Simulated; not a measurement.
Geometry (Å), basis def2-TZVPD:
```xyz
4

C     -1.34797     0.03982    -0.06100
F     -1.91408    -0.32411     1.07669
F     -1.82888    -0.69572    -1.04841
I      0.78820     0.16867     0.00210
```

Output of a run of the program:

```
WARN dft: RAYON_NUM_THREADS=1 ignored (pool sized by the plan → 1); use --threads N
Functional definition: LC-wPBE
integrals: 0.10 GiB planned
982 factors; their error is unknown
integrals: 0.14 GiB planned
323 factors; integrals over basis functions are off by at most 5.3e-5 eV
mean field: 1.03 GiB planned
mean field evaluation 1: about -14567.7157 eV, gradient 2.5e1 eV
mean field evaluation 2: about -14567.5568 eV, gradient 2.9e1 eV
mean field evaluation 4: about -14569.8543 eV, gradient 1.0e0 eV
mean field evaluation 8: about -14569.8898 eV, gradient 1.4e-1 eV
mean field evaluation 16: about -14569.8744 eV, gradient 1.3e-3 eV
mean field -14569.87439336 eV, -535.4330081405 hartree, gradient 2.5e-5 eV, S^2 0.758629; 0 other end points of the search recorded, 0 dependent functions left out
the calculation of the forces begins
reference -14569.87439337 eV, -535.4330081408 hartree; 25, 24 occupied and 151, 152 virtual orbitals, 982 factors
Total energy: -14569.87439337 eV, -535.4330081408 hartree
Atom 0 at    -1.347966     0.039819    -0.061004 Å, force     0.456815    -0.258430     0.063505 eV/Å
Atom 1 at    -1.914078    -0.324108     1.076689 Å, force     0.179855     0.114233    -0.272078 eV/Å
Atom 2 at    -1.828881    -0.695716    -1.048413 Å, force     0.159711     0.202096     0.230376 eV/Å
Atom 3 at     0.788197     0.168670     0.002104 Å, force    -0.796382    -0.057899    -0.021803 eV/Å
Dipole moment:     0.139182     0.046003    -0.002464 e Å
```

Q: Write an input that produces this run.

A: This is not unique; one that fits is 
Input:
```yaml
crystal:
  periodic: [false, false, false]
  atoms:
    - {symbol: C, position_ang: [-1.34796582, 0.03981920, -0.06100352]}
    - {symbol: F, position_ang: [-1.91407761, -0.32410772, 1.07668877]}
    - {symbol: F, position_ang: [-1.82888146, -0.69571646, -1.04841252]}
    - {symbol: I, position_ang: [0.78819673, 0.16866986, 0.00210443]}
basis:
  gaussian:
    orbitals: def2-TZVPD
hamiltonian:
  xc: {name: LC-wPBE}
magnetization: {spin_polarized: true, initial_magnetization: 1}
output: {forces: true}
```
